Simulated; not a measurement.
Th3+, 87 electrons, occupied as [Rn] 5f1.

Method: Dirac Kohn-Sham, PBE, spin-unpolarised, spherical densities, point nucleus; open shells fill j = l - 1/2 first; computed with a radial shooting solver on a logarithmic mesh with Libxc functionals.

Energy parts (eV):
part                       energy
total                  -722060.05
kinetic                 875871.71
electron-nucleus      -1854055.57
Hartree                 268618.85
exchange-correlation    -12495.04

Orbitals (lengths in bohr, moments of r in powers of bohr; <r^-3> diverges for s and p1/2; r(max) is where P^2 peaks):
| orbital | occ. | eigenvalue (eV) | <r> | <r^4> | <r^-3> | r(max) |
|---|---|---|---|---|---|---|
| 1s1/2 | 2 | -109835.0 | 0.01409 | 2.195e-07 | - | 0.008435 |
| 2s1/2 | 2 | -20358.24 | 0.05841 | 0.00003014 | - | 0.05016 |
| 2p1/2 | 2 | -19612.51 | 0.04745 | 0.00001738 | - | 0.03601 |
| 2p3/2 | 4 | -16177.56 | 0.05741 | 0.00003171 | 32620 | 0.04469 |
| 3s1/2 | 2 | -5113.997 | 0.1520 | 0.001075 | - | 0.1414 |
| 3p1/2 | 2 | -4776.408 | 0.1430 | 0.0009162 | - | 0.1311 |
| 3p3/2 | 4 | -3989.613 | 0.1610 | 0.001421 | 8014 | 0.1484 |
| 3d3/2 | 4 | -3452.791 | 0.1390 | 0.0009056 | 1422 | 0.1144 |
| 3d5/2 | 6 | -3291.439 | 0.1443 | 0.001028 | 1108 | 0.1190 |
| 4s1/2 | 2 | -1298.587 | 0.3314 | 0.02212 | - | 0.3154 |
| 4p1/2 | 2 | -1147.747 | 0.3303 | 0.02270 | - | 0.3116 |
| 4p3/2 | 4 | -944.9940 | 0.3663 | 0.03397 | 2085 | 0.3455 |
| 4d3/2 | 4 | -704.0783 | 0.3643 | 0.03627 | 345.1 | 0.3338 |
| 4d5/2 | 6 | -666.6010 | 0.3753 | 0.04061 | 261.9 | 0.3436 |
| 4f5/2 | 6 | -350.6088 | 0.3677 | 0.04572 | 63.46 | 0.2943 |
| 4f7/2 | 8 | -341.0562 | 0.3732 | 0.04835 | 59.56 | 0.2986 |
| 5s1/2 | 2 | -299.4329 | 0.6983 | 0.4179 | - | 0.6608 |
| 5p1/2 | 2 | -242.1336 | 0.7293 | 0.5113 | - | 0.6822 |
| 5p3/2 | 4 | -195.7908 | 0.8089 | 0.7738 | 474.6 | 0.7541 |
| 5d3/2 | 4 | -112.3039 | 0.9168 | 1.389 | 63.53 | 0.8225 |
| 5d5/2 | 6 | -105.5262 | 0.9457 | 1.576 | 47.57 | 0.8466 |
| 6s1/2 | 2 | -64.7917 | 1.546 | 10.12 | - | 1.423 |
| 6p1/2 | 2 | -48.4849 | 1.724 | 16.11 | - | 1.558 |
| 6p3/2 | 4 | -40.7519 | 1.932 | 25.34 | 77.52 | 1.744 |
| 5f5/2 | 1 | -22.8160 | 1.569 | 18.11 | 4.471 | 1.158 |
| 5f7/2 | 0 | -22.1840 | 1.606 | 19.91 | 4.091 | 1.182 |
| 6d3/2 | 0 | -21.8329 | 2.621 | 91.17 | 6.796 | 2.272 |
| 6d5/2 | 0 | -21.1118 | 2.701 | 102.3 | 5.091 | 2.346 |
| 7s1/2 | 0 | -20.8981 | 3.412 | 229.4 | - | 3.205 |
| 7p1/2 | 0 | -16.6152 | 3.891 | 390.8 | - | 3.658 |
| 7p3/2 | 0 | -15.0145 | 4.236 | 546.9 | 16.87 | 4.008 |

The highest occupied level is 5f5/2 at -22.816 eV. Summed over all electrons, <r^2> = 52.27 bohr^2, which gives a Langevin (diamagnetic) susceptibility term of -41.4 x 10^-6 cm^3/mol.

The calculation behind this needed 0.21 s (wall time) on one thread (processor not recorded).
